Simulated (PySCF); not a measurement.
## Finite-field polarisability of Ga⁺ (gallium, charge +1)

[Ar] 3d10 4s2, closed-shell 1S. Computed with PySCF 2.14 in x2c-QZVPPall with one added diffuse shell each of s, p, d, f type (12s8p6d5f1g, 110 functions), with scalar relativity by spin-free X2C-1e. Frozen: [Ar] 3d10. Energy changes in a uniform field (μhartree):

```csv
axis,F (au),HF,MP2,CCSD,CCSD(T)
x,0.0031,-101.936,-98.791,-96.535,-96.535
x,0.0062,-407.839,-395.253,-386.233,-386.233
```

(1) Derive α along x at CCSD(T) from the two fields.

(2) And the mean polarisability at each level?

## Answers

(1) With ΔE = −αF²/2 − γF⁴/24, α = −(16 ΔE(F) − ΔE(2F))/(6F²) = 20.09 bohr³.

(2) HF 21.21, MP2 20.56, CCSD 20.09, CCSD(T) 20.09 bohr³.
